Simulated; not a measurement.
Molecule: sum formula ReOCl$_{3}$, net charge 0, triplet state. The spin state was set by rule; other spins were not relaxed. 
Structure (B3LYP-D3(BJ)/def2-TZVP minimum search):
```
Re
O 1 1.6815
Cl 1 2.2609 2 114.58
Cl 1 2.2609 2 114.58 3 120.00
Cl 1 2.2609 2 114.58 3 -120.00
```
Charge 0, spin multiplicity 3.

Total electronic energies in hartree. Valence correlation only, unless marked. UHF or UKS for open shells. No spin-orbit coupling. The frozen core is the preceding noble-gas configuration, with the filled d and f shells of earlier blocks. In def2 rows, elements after Kr have scalar-relativistic effective core potentials. CBS marks a two-point X^-3 extrapolation of the correlation energy; Hartree-Fock from the larger set. The bracket is a focal-point correction in the basis named.

```json
[
 {"level": "PBE-D3(BJ)/def2-TZVPD", "program": "unnamed code + dftd3", "energy (Eh)": "-1533.79137"},
 {"level": "BLYP-D3(BJ)/def2-TZVPD", "program": "unnamed code + dftd3", "energy (Eh)": "-1534.36612"},
 {"level": "r2SCANh-D4/def2-TZVPD", "program": "unnamed code + dftd4", "energy (Eh)": "-1534.24570"},
 {"level": "LC-wPBE/def2-TZVPD", "program": "unnamed code", "energy (Eh)": "-1533.93272"},
 {"level": "B2PLYP/def2-TZVPD", "program": "unnamed code", "energy (Eh)": "-1533.71956"},
 {"level": "RPA@PBE/def2-TZVPP", "program": "unnamed code", "energy (Eh)": "-1532.66430"},
 {"level": "RI-MP2/def2-QZVPP", "program": "unnamed code", "energy (Eh)": "-1532.31549"},
 {"level": "RI-MP2/CBS(def2-TZVPP,def2-QZVPP)", "program": "unnamed code", "energy (Eh)": "-1532.3810"},
 {"level": "RI-MP2/CBS(def2-TZVPP,def2-QZVPP)+[CCSD(T)-MP2]/def2-TZVPP", "program": "unnamed code", "energy (Eh)": "-1532.4450"}
]
```

Totals of different functionals don't rank their quality; only differences between species are comparable.
